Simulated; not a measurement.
Total energies of mer-MnCl3(THF)3 (C₁₂H₂₄Cl₃MnO₃) from the program at LDA (SPW92)/def2-TZVP, gas phase (1 Eh = 27.2114 eV = 2625.5 kJ/mol). The reference geometry is relaxed at PBE-D4/def2-SVP.

```
                 state                    geometry  energy (Eh)
      charge 0 quintet                   reference  -3216.67007
      charge 1 quartet                   reference  -3216.39325
      charge -1 sextet                   reference  -3216.72846
      charge 0 triplet  relaxed at PBE-D4/def2-SVP  -3216.64652
 free Mn atom (sextet)                           –  -1148.59229
free Cl atom (doublet)                           –   -458.64384
 free O atom (triplet)                           –    -74.52292
 free C atom (triplet)                           –    -37.46560
 free H atom (doublet)                           –     -0.47838
```

Single mean-field runs in def2-TZVP are fitted with def2-universal-jkfit.

**Question.** Work out the vertical ionisation energy to the quartet.

**Answer.** E(charge 1 quartet) − E(charge 0 quintet) = -3216.39325 − (-3216.67007) = 0.27682 Eh = 7.53 eV. For comparison, −ε of the highest occupied level of the spin that leaves is 5.25 eV at this level, 2.28 eV less.

**Question.** Work out the vertical electron affinity, to the sextet.

**Answer.** E(charge 0 quintet) − E(charge -1 sextet) = -3216.67007 − (-3216.72846) = 0.05839 Eh = 1.59 eV. The basis lacks diffuse functions, which makes affinities too small.

**Question.** Give the fundamental gap IE − EA, the Mulliken electronegativity (IE + EA)/2 and the hardness (IE − EA)/2.

**Answer.** From the values in Eh: IE − EA = 0.27682 − 0.05839 = 0.21843 Eh = 5.94 eV; (IE + EA)/2 = 4.56 eV; (IE − EA)/2 = 2.97 eV.

**Question.** Which of the charge 0 states is lowest, and how far above it are the others?

**Answer.** The quintet. triplet: -3216.64652 − (-3216.67007) = 0.02355 Eh = 61.8 kJ/mol.

**Question.** What is the binding energy per atom against free atoms?

**Answer.** Atoms: 1 × (-1148.59229) + 3 × (-458.64384) + 3 × (-74.52292) + 12 × (-37.46560) + 24 × (-0.47838) = -3209.16089 Eh. Binding: -3209.16089 − (-3216.67007) = 7.50918 Eh = 204.34 eV, or 4.75 eV for each of 43 atoms (no zero-point energy, no counterpoise term).

At LDA (SPW92)/def2-TZVP the charge 1 quartet is spin-contaminated (final ⟨S²⟩ up to 4.03, 3.75 for a pure state). At LDA (SPW92)/def2-TZVP the highest occupied level of the charge -1 sextet lies above zero (up to 1.12 eV). By energy differences its removal costs 1.59 eV (vertical, to the charge 0 quintet, at LDA (SPW92)/def2-TZVP); self-interaction error and the lack of diffuse functions both raise the level. At LDA (SPW92)/def2-TZVP the gap within one spin of the charge 0 triplet nearly closes, so an electron or hole may be smeared out by delocalisation error.   The singlet lies 1.69 eV above the quintet at this level but is left out (at the level of its geometry, an occupied level 0.41 eV above an empty one).

Cost: 4 timed runs behind this (inputs of 43 atoms) took 7 to 11 s of wall time each, on one NVIDIA H100 GPU, with 2 threads of AMD EPYC 7R13. Launch command: `dft run in.yaml --threads 2 --pin off --events-out ev --progress --plain --max-ram 22528MiB --backend cuda --devices 0, --max-vram 18GiB`. The hosts and some GPUs were shared, so the times are rough. The program was a development build.
